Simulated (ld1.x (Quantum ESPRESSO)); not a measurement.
**Scattering properties, TM semilocal potential for molybdenum (Mo)**

```
Element                 : molybdenum (Mo)
Generator               : ld1.x (Quantum ESPRESSO) 7.5
Type                    : norm-conserving Troullier–Martins (semilocal form)
Functional              : LDA (PZ)
Relativity              : scalar-relativistic
Frozen core             : [Ar] 3d10
Valence charge          : 14
Reference configuration : 4s2 4p6 4d5 5s1 5p0
Partial waves           : 4s (bound): rc 1.10 bohr; 4d (bound): rc 2.00 bohr; 4p (bound): rc 1.60 bohr
Local potential         : the p channel
Core correction         : a·sin(br)/r model core, default radius (core density twice the valence density)
```

Occupied shells without a wave of their own: 5s. They enter only through the test configuration that unscreens the potential, and ld1.x also counts them in the model core charge.

The phase is arctan(r·u′/u) with u = r·R(r), unwrapped; energies in Ry, scanned from -7 to 5 Ry. A pole is an energy at which the radial function vanishes at the test radius. The pseudo phase is shifted by a multiple of π to meet the all-electron one at the reference energy, and phase errors are pseudo minus all-electron; the curves can meet again beyond the range given. Levels narrower than the energy grid can be missing from the lists of poles.

**Question.** For each channel, where are the poles, and over which energies does the pseudopotential scatter like the atom?

**Answer.**

| channel | radius (bohr) | reference energy (Ry) | poles, all-electron | poles, pseudo | unbroken range about the reference energy with phases within 0.05 rad | phase error 1 Ry above the reference energy (rad) |
| --- | --- | --- | --- | --- | --- | --- |
| s | 2.21 | -4.74 | -4.56 | -4.56 | below 0.4 | -0.000 |
| p | 2.21 | -2.84 | -2.49 | -2.49 | below 1.0 | -0.001 |
| d | 2.21 | -0.29 | 0.80 | 0.81 | below 3.9 | +0.001 |

ld1.x takes every shell without a wave as core, so the model core holds the 5s electrons as well and exchange and correlation see them twice. This cancels in the reference configuration, but the file is broken for other ones, and its errors say nothing about a proper core correction.

Phases in the p channel:

| E (Ry) | all-electron | pseudo |
| --- | --- | --- |
| -7.00 | 1.378 | 1.378 |
| -6.74 | 1.373 | 1.373 |
| -6.48 | 1.367 | 1.367 |
| -6.22 | 1.360 | 1.360 |
| -5.96 | 1.353 | 1.353 |
| -5.70 | 1.345 | 1.345 |
| -5.44 | 1.335 | 1.335 |
| -5.18 | 1.324 | 1.324 |
| -4.92 | 1.310 | 1.310 |
| -4.66 | 1.294 | 1.293 |
| -4.40 | 1.271 | 1.271 |
| -4.14 | 1.240 | 1.239 |
| -3.88 | 1.192 | 1.191 |
| -3.62 | 1.104 | 1.103 |
| -3.36 | 0.885 | 0.883 |
| -3.10 | -0.073 | -0.076 |
| -2.84 | -1.256 | -1.256 |
| -2.58 | -1.526 | -1.526 |
| -2.32 | -1.628 | -1.629 |
| -2.06 | -1.685 | -1.687 |
| -1.80 | -1.725 | -1.726 |
| -1.54 | -1.757 | -1.758 |
| -1.28 | -1.785 | -1.787 |
| -1.02 | -1.811 | -1.815 |
| -0.76 | -1.839 | -1.843 |
| -0.50 | -1.868 | -1.874 |
| -0.24 | -1.901 | -1.909 |
| 0.02 | -1.939 | -1.950 |
| 0.28 | -1.985 | -2.000 |
| 0.54 | -2.042 | -2.063 |
| 0.80 | -2.115 | -2.148 |
| 1.06 | -2.214 | -2.266 |
| 1.32 | -2.353 | -2.436 |
| 1.58 | -2.554 | -2.688 |
| 1.84 | -2.841 | -3.040 |
| 2.10 | -3.208 | -3.443 |
| 2.36 | -3.579 | -3.789 |
| 2.62 | -3.873 | -4.035 |
| 2.88 | -4.080 | -4.201 |
| 3.14 | -4.222 | -4.315 |
| 3.40 | -4.323 | -4.397 |
| 3.66 | -4.397 | -4.459 |
| 3.92 | -4.454 | -4.506 |
| 4.18 | -4.498 | -4.545 |
| 4.44 | -4.534 | -4.576 |
| 4.70 | -4.564 | -4.603 |
| 4.96 | -4.589 | -4.625 |

Time and hardware: the calculation behind this took 3.9 s (wall time) on one thread (processor not recorded).
